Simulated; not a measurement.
C6H18AlN, closed shell: a pair in one relaxed arrangement.

in.yaml

```yaml
crystal:
  periodic: [false, false, false]
  atoms:
    - {symbol: C, position_ang: [-0.406387, -1.471893, -1.910420]}
    - {symbol: N, position_ang: [0.249663, -0.236281, -2.265159]}
    - {symbol: C, position_ang: [0.871146, 0.381578, -1.132610]}
    - {symbol: C, position_ang: [-0.645644, 0.670243, -2.943359]}
    - {symbol: H, position_ang: [-0.808975, -1.947530, -2.807123]}
    - {symbol: H, position_ang: [0.309550, -2.156593, -1.451192]}
    - {symbol: H, position_ang: [-1.239915, -1.322431, -1.199421]}
    - {symbol: H, position_ang: [1.564692, -0.309915, -0.650515]}
    - {symbol: H, position_ang: [0.112578, 0.725058, -0.384048]}
    - {symbol: H, position_ang: [1.424285, 1.275412, -1.427877]}
    - {symbol: H, position_ang: [-1.046228, 0.193508, -3.840354]}
    - {symbol: H, position_ang: [-0.105000, 1.568943, -3.248288]}
    - {symbol: H, position_ang: [-1.497616, 0.980102, -2.310524]}
    - {symbol: C, position_ang: [1.519460, 1.451665, 2.208860]}
    - {symbol: Al, position_ang: [0.107247, 0.142384, 1.833712]}
    - {symbol: C, position_ang: [-1.772004, 0.709194, 1.784784]}
    - {symbol: C, position_ang: [0.538478, -1.772173, 1.841296]}
    - {symbol: H, position_ang: [1.271519, 2.454884, 1.850261]}
    - {symbol: H, position_ang: [2.482909, 1.166303, 1.775496]}
    - {symbol: H, position_ang: [1.678804, 1.534694, 3.290920]}
    - {symbol: H, position_ang: [-1.899131, 1.721444, 1.390237]}
    - {symbol: H, position_ang: [-2.186670, 0.714020, 2.800632]}
    - {symbol: H, position_ang: [-2.398774, 0.034795, 1.194048]}
    - {symbol: H, position_ang: [0.511648, -2.150913, 2.870528]}
    - {symbol: H, position_ang: [1.541269, -1.986483, 1.460009]}
    - {symbol: H, position_ang: [-0.177105, -2.370018, 1.270108]}
basis:
  gaussian: {orbitals: 6-31G}
hamiltonian: {xc: {name: B3LYP}, dispersion: d4}
```

Command:

```bash
dft run in.yaml --threads 11 --pin off --events-out ev --progress --plain --max-ram 174080MiB --backend cpu
```

Output of the program:

```
Functional definition: B3LYP
  name "B3LYP"
  cite "Stephens, Devlin, Chabalowski & Frisch, J. Phys. Chem. 98, 11623 (1994) doi:10.1021/j100096a001"
  cite "Becke, Phys. Rev. A 38, 3098 (1988) doi:10.1103/PhysRevA.38.3098"
  cite "Lee, Yang & Parr, Phys. Rev. B 37, 785 (1988) doi:10.1103/PhysRevB.37.785"
  cite "Vosko, Wilk & Nusair, Can. J. Phys. 58, 1200 (1980) doi:10.1139/p80-159"
  parameter a0 = 0.2
  parameter ax = 0.72
  parameter ac = 0.81
  exchange = (1 - a0 - ax)*slater_x + ax*b88_x + a0*exact_x
  correlation = (1 - ac)*vwn_rpa_c + ac*lyp_c
1608 factors; integrals over basis functions are off by at most 1.9e-4 eV
mean field evaluation 1: about -14581.1266 eV, gradient 8.9e1 eV
mean field evaluation 2: about -14572.2265 eV, gradient 1.0e2 eV
mean field evaluation 4: about -14600.4760 eV, gradient 3.8e0 eV
mean field evaluation 8: about -14600.9027 eV, gradient 1.3e-1 eV
mean field evaluation 16: about -14600.9028 eV, gradient 5.1e-5 eV
mean field -14600.90278749 eV, -536.5732805928 hartree, gradient 5.1e-5 eV, S^2 0.000000; 0 other end points of the search recorded, 0 dependent functions left out
reference -14600.90310230 eV, -536.5732921618 hartree; 37, 37 occupied and 75, 75 virtual orbitals, 1608 factors
Total energy: -14601.77194329 eV, -536.6052214793 hartree
```

The lines “mean field evaluation” count trial sets of orbitals through the whole run, from several starts and some on an approximate energy, so they need not fall steadily or lie above the final value.

Hardware: 11 CPU threads of an AMD EPYC 7R13, shared host. Wall time 1 s; peak host memory 1.6 GiB.
